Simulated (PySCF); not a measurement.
Isomers of C4H9NOSi side by side.

PySCF, wB97X-D/def2-SVPD, density fitting, gas phase; each molecule at its own GFN2-xTB geometry, one conformer. Singlet excitations by full TDDFT with frozen cores and triplets by Tamm–Dancoff TDDFT. 

Torsions of the conformers computed, which needn't be the lowest (atom-mapped SMILES):
- `[CH2:1]=[CH:2][CH2:3][NH:4][C:5](=[O:6])[SiH3:7]`: C1–C2–C3–N4 129°, C2–C3–N4–C5 122°, C3–N4–C5–O6 1°
- `[CH2:1]=[CH:2][SiH2:3][NH:4][C:5]([CH3:6])=[O:7]`: C1–C2–Si3–N4 24°, C2–Si3–N4–C5 180°, Si3–N4–C5–C6 -179°

The conformers of `C=N[C@H]1CC[SiH2]O1`, `O=CN1CCC[SiH2]1` and `[SiH3]OC1=NCCC1` aren't listed.

Reference: `C=CCNC(=O)[SiH3]`, with HOMO energy -8.90 eV, LUMO energy 1.41 eV, lowest singlet excitation 4.90 eV, lowest triplet excitation 4.33 eV and mean polarisability 89.8 au.

Changes against it:

```
        molecule  Δ electronic energy (kcal/mol)  Δ HOMO energy (eV)  Δ LUMO energy (eV)  Δ lowest singlet excitation (eV)  Δ lowest triplet excitation (eV)  Δ mean polarisability (au)
 [SiH3]OC1=NCCC1                           -29.3               -0.36               +0.59                             +1.55                             +0.81                        -9.8
C=C[SiH2]NC(C)=O                           -27.9               -0.63               -0.19                             +0.90                             +0.10                        -6.1
```

Rows whose labels were lost:

```
row  Δ electronic energy (kcal/mol)  Δ HOMO energy (eV)  Δ LUMO energy (eV)  Δ lowest singlet excitation (eV)  Δ lowest triplet excitation (eV)  Δ mean polarisability (au)
  P                           -38.1               -0.37               +0.54                             +0.71                             +0.81                        -9.9
  Q                           -18.5               -0.38               +0.08                             +0.17                             +0.01                       -11.2
```

Problem. Which row belongs to which of `C=N[C@H]1CC[SiH2]O1` and `O=CN1CCC[SiH2]1`?

Solution. P = `O=CN1CCC[SiH2]1` and Q = `C=N[C@H]1CC[SiH2]O1`. P and Q are told apart most clearly by the electronic energy (-38.1 against -18.5 kcal/mol).

wB97X-D is run here without its empirical dispersion term; that term would change no orbital, density or response property at a fixed geometry.

Time and hardware: 5 timed runs behind this (TDDFT wB97X-D/def2-SVPD; inputs of 16 atoms) took 40 to 94 s of wall time each (median 68 s), on one thread of various Arm Neoverse and Intel Xeon processors. The hosts were shared with other jobs, which can slow a run.
